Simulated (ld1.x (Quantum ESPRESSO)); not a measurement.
## Logarithmic derivatives: Ho, ultrasoft

- Element: Ho
- Generator: ld1.x (Quantum ESPRESSO) 7.5
- Type: ultrasoft
- Functional: PBE
- Relativity: scalar-relativistic
- Frozen core: [Kr] 4d10
- Valence charge: 21
- Reference configuration: 4f10.5 5s2 5p6 5d0.5 6s2 6p0
- Partial waves: 5s (bound): rcut 1.65, rcutus 1.90 bohr; 6s (bound): rcut 1.65, rcutus 1.90 bohr; 5p (bound): rcut 2.00, rcutus 2.05 bohr; 6p (bound, empty): rcut 2.00, rcutus 2.05 bohr; 5d (bound): rcut 2.70, rcutus 3.40 bohr; 5d channel at 0.25 Ry: rcut 2.70, rcutus 3.40 bohr; 4f (bound): rcut 0.85, rcutus 1.10 bohr; 4f channel at 3.9 Ry: rcut 0.85, rcutus 1.10 bohr
- Local potential: all-electron potential smoothed inside 3.40 bohr (lloc = -1)
- Core correction: none
- Augmentation charge: PSQ, inside the norm-conserving radii

The phase is arctan(r·u′/u) with u = r·R(r), unwrapped; energies in Ry, scanned from -6 to 5 Ry. A pole is an energy at which the radial function vanishes at the test radius. The pseudo phase is shifted by a multiple of π to meet the all-electron one at the reference energy, and phase errors are pseudo minus all-electron; the curves can meet again beyond the range given. Levels narrower than the energy grid can be missing from the lists of poles.

**Question.** For each channel, where are the poles, and over which energies does the pseudopotential scatter like the atom?

**Answer.**

```csv
channel,radius (bohr),reference energy (Ry),"poles, all-electron","poles, pseudo",unbroken range about the reference energy with phases within 0.05 rad,phase error 1 Ry above the reference energy (rad)
s,3.72,-0.30,"-3.85, 0.65","-3.85, 0.65, 4.98",the whole range,+0.000
p,3.72,-0.09,"-2.01, 1.51","-2.01, 1.52",below 3.2,+0.001
d,3.72,-0.12,"0.18, 3.14","0.18, 3.25",below 4.4,+0.001
f,3.72,-0.45,"-0.45, 2.16","-0.45, 2.21",below 0.7,+0.024
```

Phases in the f channel:

| E (Ry) | all-electron | pseudo |
| --- | --- | --- |
| -6.00 | 1.465 | 1.465 |
| -5.48 | 1.460 | 1.460 |
| -4.96 | 1.455 | 1.455 |
| -4.44 | 1.449 | 1.449 |
| -3.92 | 1.442 | 1.442 |
| -3.40 | 1.434 | 1.434 |
| -2.88 | 1.423 | 1.423 |
| -2.36 | 1.411 | 1.411 |
| -1.84 | 1.394 | 1.394 |
| -1.32 | 1.370 | 1.370 |
| -0.80 | 1.332 | 1.333 |
| -0.28 | -1.850 | -1.847 |
| 0.24 | -1.987 | -1.979 |
| 0.76 | -2.511 | -2.448 |
| 1.28 | -4.217 | -4.149 |
| 1.80 | -4.611 | -4.593 |
| 2.32 | -4.749 | -4.738 |
| 2.84 | -4.871 | -4.863 |
| 3.36 | -5.182 | -5.171 |
| 3.88 | -7.186 | -7.186 |
| 4.40 | -7.669 | -7.666 |
| 4.92 | -7.779 | -7.774 |

Time and hardware: the run behind this needed 1.6 s on one thread (processor not recorded).
